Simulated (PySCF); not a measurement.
# Core levels of Ag(PMe3)(OH) (C[P](C)(C)->[Ag][OH], C3H10AgOP)

Cartesian coordinates in Å; atom numbers follow the order of the lines, from 1:
```xyz
16

Ag   -0.016   -0.006   -2.273
P    -0.034    0.029    0.043
C    -0.638    1.587    0.788
C    -1.071   -1.248    0.844
C     1.599   -0.208    0.831
H    -0.626    1.540    1.889
H    -1.664    1.779    0.444
H    -0.005    2.420    0.451
H    -2.114   -1.124    0.519
H    -0.733   -2.243    0.522
H    -1.020   -1.181    1.942
H     2.016   -1.175    0.515
H     2.284    0.582    0.490
H     1.526   -0.181    1.929
O    -0.054    0.045   -4.257
H     0.514   -0.648   -4.609
```

Calculated values (PySCF 2.14 with density-fitted X2C routines): core levels, PBE0/pcSseg-1 (x2c-TZVPall-2c with s functions decontracted on Ag, pcSseg-1 with s functions decontracted on P), isolated molecule, finite nuclei, PBE0-D3(BJ)/def2-SVP geometry.

Spinor energies are not binding energies: they lack relaxation and carry the functional's self-interaction error, while the splittings of deep shells compare well with spectra.

Problem. List the spinor energies −ε of Ag1 between 25 eV and 9 keV with their spin–orbit splittings (two-component X2C with spin–orbit coupling (screened-nuclear two-electron part)).

Solution. 
```csv
shell,−ε (eV),splitting (eV)
2s,3758.2,
2p1/2,3489.6,175.00
2p3/2,3314.6,
3s,698.5,
3p1/2,591.5,31.26
3p3/2,560.2,
3d3/2,371.1,6.17
3d5/2,364.9,
4s,100.51,
4p1/2,66.31,5.19
4p3/2,61.12,
```

The PySCF run behind this (16 atoms in its input) took 6.2 min on one thread of Arm Neoverse V1, with a peak memory of 1.6 GiB. The host was shared, so the time is rough.
